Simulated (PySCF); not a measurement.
Caution: the highest occupied level lies above zero, a sign of self-interaction error and of too few diffuse functions. This singlet lies 0.11 eV below the relaxed triplet at the level B3LYP-D3(BJ)/def2-TZVPD // B3LYP-D3(BJ)/def2-SVPD (PySCF).

B3LYP has the VWN-RPA correlation part, as in Gaussian. 

Z-matrix (Å, degrees):
```
C
C 1 1.3557
H 2 1.0948 1 122.86
H 2 1.0955 3 116.09 1 -178.30
H 1 1.1078 2 116.17 3 -1.42
B 1 1.5682 5 112.30 2 173.79
F 6 1.3946 1 111.52 5 76.50
```
Charge -1, spin multiplicity 1.

**Question.** Predict the total energy and HOMO from B3LYP-D3(BJ)/def2-TZVPD // B3LYP-D3(BJ)/def2-SVPD (PySCF).

**Answer.** 
| Quantity | Result |
|---|---|
| total energy | -202.7788 Ha |
| HOMO | 1.00 eV |
